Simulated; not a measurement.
`B[SiH](C)CO`, relaxed with RKS PBE-D4/def2-SVP from a rough embedded geometry. The force threshold is 0.03 eV/Å; the program also tests the step.

Charge 0, multiplicity 1.

Start:

```xyz
14

B    -0.555    1.597   -0.953
Si   -0.679   -0.012    0.090
C    -0.006    0.347    1.762
C     0.345   -1.434   -0.650
O     1.643   -1.112   -0.738
H     0.060    1.549   -2.034
H    -1.094    2.565   -0.663
H    -2.049   -0.430    0.239
H    -0.532    1.205    2.237
H    -0.033   -0.534    2.412
H     1.084    0.684    1.679
H     0.179   -2.315   -0.069
H    -0.133   -1.638   -1.764
H     1.769   -0.471   -1.549
```

**Question.** How much energy does the relaxation release, and in how many steps? (An estimate is asked.)

**Answer.** The calculation gave: 18.30 kcal/mol, in 15 steps, 2 of them rejected.

**Question.** Which bonds change most? (Best estimate.)

**Answer.** The program gave: C4–H13 from 1.229 to 1.118 Å; B1–Si2 from 1.922 to 2.014 Å; C4–O5 from 1.339 to 1.429 Å; Si2–H8 from 1.440 to 1.512 Å.

**Question.** Give the relaxed structure. (Best estimate.)

**Answer.** Computed: 
```xyz
14

B    -0.548    1.609   -1.038
Si   -0.746   -0.045    0.093
C     0.066    0.334    1.777
C     0.274   -1.468   -0.706
O     1.627   -1.042   -0.880
H     0.444    1.789   -1.732
H    -1.360    2.516   -1.038
H    -2.189   -0.450    0.294
H    -0.317    1.263    2.242
H    -0.123   -0.509    2.473
H     1.160    0.425    1.629
H     0.298   -2.341   -0.018
H    -0.189   -1.837   -1.655
H     1.604   -0.243   -1.440
```
